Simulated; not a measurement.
All-electron atom: Bh II in [Rn] 5f14 6d4 7s2 (the NIST ground configuration).

All-electron calculation, Dirac Kohn-Sham, PBE, spin-unpolarised, spherical densities, point nucleus; open shells fill j = l - 1/2 first. Program: a radial shooting solver on a logarithmic mesh with Libxc functionals.

Energy parts (eV):
part                       energy
total                 -1139752.64
kinetic                1575178.29
electron-nucleus      -3108848.65
Hartree                 411391.61
exchange-correlation    -17473.88

Orbitals (lengths in bohr, moments of r in powers of bohr; <r^-3> diverges for s and p1/2):
orbital  occ.  eigenvalue (eV)       <r^4>   <1/r>  <r^-3>  small-component weight
1s1/2       2        -170174.7   8.184e-08   169.7       -                1.85e-01
2s1/2       2        -33826.94  0.00001016   44.62       -                4.51e-02
2p1/2       2        -32725.62   5.511e-06   44.30       -                4.52e-02
2p3/2       4        -24305.11  0.00001446   27.21   62070                3.52e-02
3s1/2       2        -8940.203   0.0003646   15.74       -                1.58e-02
3p1/2       2        -8449.582   0.0003008   15.57       -                1.57e-02
3p3/2       4        -6433.972   0.0006036   11.02   16500                1.27e-02
3d3/2       4        -5725.080   0.0003671   10.92    2979                1.26e-02
3d5/2       6        -5362.943   0.0004403   10.19    2062                1.20e-02
4s1/2       2        -2485.996    0.006942   6.704       -                6.04e-03
4p1/2       2        -2257.638    0.006828   6.564       -                5.93e-03
4p3/2       4        -1694.149     0.01250   5.014    4725                4.79e-03
4d3/2       4        -1354.333     0.01208   4.845   826.9                4.56e-03
4d5/2       6        -1259.511     0.01404   4.584   553.3                4.32e-03
4f5/2       6        -812.3233     0.01204   4.362   148.0                3.97e-03
4f7/2       8        -784.9925     0.01292   4.264   135.2                3.86e-03
5s1/2       2        -615.6762      0.1055   3.070       -                2.21e-03
5p1/2       2        -518.2393      0.1188   2.946       -                2.09e-03
5p3/2       4        -363.4140      0.2192   2.345    1289                1.64e-03
5d3/2       4        -225.9779      0.3092   2.133   199.4                1.40e-03
5d5/2       6        -203.6634      0.3655   2.026   130.4                1.31e-03
5f5/2       6         -46.3100       1.152   1.595   23.03                8.55e-04
5f7/2       8         -42.2321       1.301   1.550   20.52                8.17e-04
6s1/2       2        -105.9902       2.171   1.314       -                5.92e-04
6p1/2       2         -74.1700       3.180   1.189       -                4.97e-04
6p3/2       4         -46.3907       7.271  0.9288   213.0                3.32e-04
6d3/2       4         -13.5269       37.88  0.6454   16.95                1.58e-04
6d5/2       0         -11.7281       51.67  0.5973   10.13                1.36e-04
7s1/2       2         -14.7074       101.9  0.4690       -                8.58e-05

The highest occupied level is 6d3/2 at -13.527 eV. For comparison, the ionisation energy in NIST's Atomic Spectra Database is 17.5 eV (semi-empirical). In exact Kohn-Sham theory the highest level is minus the ionisation energy, but local and semilocal functionals leave it too shallow, through self-interaction and a potential that decays too fast; potentials with the right tail come closer. Summed over all electrons, <r^2> = 71.43 bohr^2, which gives a Langevin (diamagnetic) susceptibility term of -56.6 x 10^-6 cm^3/mol.

Beside tabulated values, note that spin-unpolarised runs miss the spin-polarisation part of the exchange energy of open shells.

The calculation behind this took 0.21 s on one thread (processor not recorded).
